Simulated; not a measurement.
PBE against B3LYP (VWN5) for GaI2, multiplicity 2. Each level is taken at its own relaxed geometries (where no basis is named, def2-TZVP with def2 ECPs; DFT functionals carry a dispersion term only where D3 is named).

The structure compared is the lowest at B3LYP (VWN5) among those that both levels reach and that pass the checks made (modes over 15 cm⁻¹, clear bonding, no singlet with degenerate open orbitals and, where defined, T1 under 0.022 for singlets or 0.03 for open shells and <S²> within 0.1 of the pure value). Its geometry at B3LYP (VWN5):

```xyz
3

Ga     0.7073     0.3250     0.2335
I     -0.6462     1.5336    -1.5910
I     -0.0611    -1.8585     1.3575
```
Charge 0, spin multiplicity 2.

```tsv
quantity	PBE	B3LYP (VWN5)	PBE − B3LYP (VWN5)
mean I–Ga bond (Å)	2.561	2.573	-0.012
highest mode (cm⁻¹)	242	238	+5
harmonic zero-point energy (kcal/mol)	0.67	0.66	+0.01
```

The ab initio and DFT runs are unrestricted. Only some starts were tried; other isomers or loose complexes may lie lower. Modes are matched by rank, not by symmetry. 

B3LYP (VWN5) is itself an approximate functional, so these are differences between two approximations. Differences are taken before rounding.
Like structures have the same bonds, angles within 12° and torsions within 30°; open shells and d-metal species must also agree within 0.045 Å and 12 % in the top mode, and such a diatomic may not be both longer by over 0.015 Å and stiffer by over 3 % at one level, to screen out the grossest mismatches of electronic state.
Spin–orbit coupling is left out, which matters for heavy atoms.
Bonds are judged by distance (1.2 times the sum of covalent radii, 1.32 for bridging hydrogen, 1.5 where pieces are held stiffly; atoms across a flat four-ring of two O, N, S or halogen bridges, and doubly bridged s-block atoms, are not joined).
